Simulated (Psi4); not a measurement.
C2H4AlF2N (SMILES CC#N.[F][AlH][F]), singlet, geometry from GFN2-xTB (such geometries of metal compounds can be far from the true shape).

Input for Psi4:
```
memory 2 GB

molecule {
0 1
Al    0.47015440   -1.27429151    0.16426893
H     1.48719000   -2.08525352   -0.58516802
F     0.91507937   -0.68384180    1.65405772
F    -1.12970508   -1.67752115   -0.04273338
C    -0.74136541    2.86207870   -0.73313953
C    -0.15037670    1.57009674   -0.72258384
N     0.33818958    0.53400206   -0.73181208
H    -1.79591411    2.77255114   -0.99467980
H    -0.23652745    3.49741961   -1.46086279
H    -0.65199862    3.30227196    0.26032033
}

set {
  basis sto-3g
}

energy('cam-b3lyp')
print_variables()
```

Question: Give the total energy at the level Psi4 with CAM-B3LYP/STO-3G.

Answer: -567.8696 Eh

Question: Estimate the number of basis functions that CAM-B3LYP/STO-3G returns for this input.

Answer: 38

Question: Predict the nuclear repulsion energy from CAM-B3LYP/STO-3G.

Answer: 269.9757 Eh
